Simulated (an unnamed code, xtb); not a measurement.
One start, two levels: Li3O, start arrangement: zigzag chain, atoms in the order Li-O-Li-Li.

```xyz
4

Li    -0.8550    -2.2769    -1.6022
O     -0.3236    -0.2214    -1.0275
Li     0.3236     0.2214     1.0275
Li     0.8550     2.2769     1.6022
```
Charge 0, spin multiplicity 2.

With GFN2-xTB in xtb 6.7.1 the first stationary point (minimum) lies 71.5 kcal/mol below the start; the atoms rearrange to a network that is planar, 5 bonds (2 Li with 2 neighbours, 1 Li with 3 neighbours, 1 O with 3 neighbours); point group C2v.

What does r2SCAN0/def2-TZVP, unrestricted as run in the unnamed code give from the same start?

A different structure: the first stationary point (minimum) lies 110.4 kcal/mol below the start; the atoms rearrange to a network that is planar, 6 bonds (3 Li with 3 neighbours, 1 O with 3 neighbours); point group D3h (to within the tolerance of the optimisation).
Bond lengths (Å): Li1–O2 1.669, Li1–Li3 2.889, Li1–Li4 2.887, O2–Li3 1.669, O2–Li4 1.669, Li3–Li4 2.896; angles (°): O2–Li1–Li3 30.0, O2–Li1–Li4 30.1, Li3–Li1–Li4 60.2, Li1–O2–Li3 119.9, Li1–O2–Li4 119.7, Li3–O2–Li4 120.4, Li1–Li3–O2 30.0, Li1–Li3–Li4 59.9, O2–Li3–Li4 29.8, Li1–Li4–O2 30.1, Li1–Li4–Li3 60.0, O2–Li4–Li3 29.8. The multiplicity was held at 2; other spin states were not compared, and one may lie lower.
GFN2-xTB: This xTB method has no spin polarisation; the multiplicity only sets the occupations.
r2SCAN0: <S²> = 0.75. Bonds are judged by distance (1.2 times the sum of covalent radii, 1.32 for bridging hydrogen, 1.5 where pieces are held stiffly; atoms across a flat four-ring of two O, N, S or halogen bridges, and doubly bridged s-block atoms, are not joined).
